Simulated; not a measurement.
Geometry optimisation, DFT PBE-D3(BJ), scalar-relativistic, plane waves, PAW.

The input (input.yaml):

```yaml
accuracy: low
crystal:
  lattice:
    - [7.67918, 0.0, 0.0]
    - [3.83959, 6.650365, 0.0]
    - [0.0, 0.0, 17.418765]
  atoms:
    - { symbol: H, position: [0.1666667, 0.1666667, 0.0574094] }
    - { symbol: H, position: [0.6666667, 0.1666667, 0.0574094] }
    - { symbol: H, position: [0.1666667, 0.6666667, 0.0574094] }
    - { symbol: H, position: [0.6666667, 0.6666667, 0.0574094] }
    - { symbol: Si, position: [0.1666667, 0.1666667, 0.1435234] }
    - { symbol: Si, position: [0.6666667, 0.1666667, 0.1435234] }
    - { symbol: Si, position: [0.1666667, 0.6666667, 0.1435234] }
    - { symbol: Si, position: [0.6666667, 0.6666667, 0.1435234] }
    - { symbol: Si, position: [-0.1666667, 0.3333333, 0.1885181] }
    - { symbol: Si, position: [0.3333333, 0.3333333, 0.1885181] }
    - { symbol: Si, position: [-0.1666667, 0.8333333, 0.1885181] }
    - { symbol: Si, position: [0.3333333, 0.8333333, 0.1885181] }
    - { symbol: Si, position: [-0.1666667, 0.3333333, 0.3235024] }
    - { symbol: Si, position: [0.3333333, 0.3333333, 0.3235024] }
    - { symbol: Si, position: [-0.1666667, 0.8333333, 0.3235024] }
    - { symbol: Si, position: [0.3333333, 0.8333333, 0.3235024] }
    - { symbol: Si, position: [0.0, 0.0, 0.3684971] }
    - { symbol: Si, position: [0.5, 0.0, 0.3684971] }
    - { symbol: Si, position: [0.0, 0.5, 0.3684971] }
    - { symbol: Si, position: [0.5, 0.5, 0.3684971] }
    - { symbol: Si, position: [0.2451049, 0.7612527, 0.4437034] }
    - { symbol: F, position: [0.4353507, 0.6832294, 0.4984719] }
    - { symbol: F, position: [0.0548591, 0.8392759, 0.4984719] }
basis:
  ecutwfc: 420.0
kpoints:
  mp_grid: { grid: [2, 2, 1] }
hamiltonian:
  xc: pbe
  dispersion: d3bj
  pseudopotentials: { kind: paw, paw: { folder: soft_1 } }
scf:
  occupations: { method: fermi_dirac, width: 0.05 }
  lower_state_search: "off"
relax:
  f_tol: 0.08
  max_steps: 25
  adjacent_minimum: "off"
  constraints: [{ sites: [0, 1, 2, 3, 4, 5, 6, 7] }]
output:
  write_density: true
  write_potential: true
  elf: true
  volumetric_format: npy
```

Launched with:

```bash
$ dft run input.yaml --threads 1 --pin off --max-ram 3072MiB --backend cpu --events-out ev --progress --plain --runs-dir out
```

Task: Where does it end, and by what steps?

Result: The run converged. Limits of this set-up: coarse k mesh, thin slab, slab without dipole correction, low accuracy level. After 15 steps the energy has fallen by 3.387 eV; F23 moved furthest, 1.37 Å. Parted: Si16–Si21 (2.35 → 2.89 Å).

```tsv
step	energy less start (eV)	largest force component (eV/Å)	accepted
0	0.0000	2.966	yes
1	-1.3536	1.647	yes
2	-2.1214	0.981	yes
3	-2.5172	0.957	yes
4	-2.7887	0.941	yes
5	-2.9809	0.771	yes
6	-3.1505	0.673	yes
7	-3.2877	0.523	yes
8	-3.3445	0.373	yes
9	-3.3008	0.448	no
10	-3.3713	0.230	yes
11	-3.3795	0.166	yes
12	-3.3832	0.124	yes
13	-3.3847	0.110	yes
14	-3.3859	0.082	yes
15	-3.3868	0.043	yes
```

```xyz
23
Lattice="7.6792 0.0000 0.0000 3.8396 6.6504 0.0000 0.0000 0.0000 17.4188" Properties=species:S:1:pos:R:3
H 1.920 1.108 1.000
H 5.759 1.108 1.000
H 3.840 4.434 1.000
H 7.679 4.434 1.000
Si 1.920 1.108 2.500
Si 5.759 1.108 2.500
Si 3.840 4.434 2.500
Si 7.679 4.434 2.500
Si -0.007 2.206 3.375
Si 3.848 2.213 3.272
Si 1.901 5.557 3.312
Si 5.764 5.544 3.084
Si 0.150 2.225 5.813
Si 3.892 2.319 5.646
Si 2.179 5.317 5.719
Si 5.952 5.548 5.334
Si 0.253 -0.116 6.406
Si 4.137 0.008 5.765
Si 2.036 3.234 6.833
Si 5.831 3.453 6.399
Si 5.093 5.067 8.053
F 6.437 5.810 8.598
F 4.318 4.627 9.392
```

Whether the end is a true minimum wasn't checked by a vibrational analysis.

Time of the run: 4.2 min on 1 thread of Arm Neoverse V1 (shared host), peak memory 0.96 GiB.
